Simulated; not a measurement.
Gas-phase electronic energies from the program, PBE0-D4/def2-TZVP geometries. CCSD(T)/CBS adds triple-zeta CCSD(T) − MP2 to the extrapolated MP2 energy (def2 sets, frozen cores). Functionals use def2-TZVPP. One conformer a species, not always the lowest.

Consider the formal exchange of groups at a B–C bond: `BC#CBO` + `C[SiH2]CF` → `BC[SiH2]CF` + `C#CBO`.

Problem. Is it downhill or uphill in electronic energy at CCSD(T)/CBS, and by how much? (Estimate.)

Solution. The program gave: Uphill: ΔE = +38.7 kJ/mol.

Problem. What do these levels give: BHLYP-D4, PBE, r2SCAN, CCSD/def2-SVP, HF/def2-TZVPP, CCSD/CBS(def2)? (Estimate.)

Solution. The calculation gave: BHLYP-D4 48.9, PBE 52.1, r2SCAN 51.7, CCSD/def2-SVP 41.8, HF/def2-TZVPP 51.9, CCSD/CBS(def2) 39.0 kJ/mol.

Problem. What do rigid-rotor, harmonic-oscillator terms from PBE0-D4/def2-TZVP frequencies (298.15 K, 1 bar) make of the CCSD(T)/CBS value? (Best estimate.)

Solution. The program gave: ΔZPE = -0.3 kJ/mol, ΔH = +38.0 kJ/mol, ΔS = -1 J/(mol·K), ΔG = +38.2 kJ/mol. Modes under 50 cm⁻¹ make the entropy rough.

Largest T1 diagnostic among the species: 0.016.

In def2-TZVPP, CCSD(T) changes the Hartree–Fock value by −12.8 kJ/mol (the triples alone add −0.3 kJ/mol) and MP2 changes it by −15.6 kJ/mol. From r2SCAN to r2SCAN0 (25 % exact exchange), in def2-TZVPP and without D4, ΔE moves by −3.8 kJ/mol.

Wall times of runs on species here (7 to 13 atoms): PBE0-D4/def2-TZVPP single point (4 runs), 1.7 to 3.8 s each; CCSD(T)/def2-SVP single point (4 runs), 1.4 to 6.5 s each; PBE0-D4/def2-TZVP relaxation (4 runs), 14 to 43 s each; CCSD(T)/def2-TZVPP single point (4 runs), 27 s to 8.8 min each. They ran on 2 to 4 threads of Arm Neoverse V1 or Arm Neoverse V2. The hosts were shared with other jobs. The program was a development build.
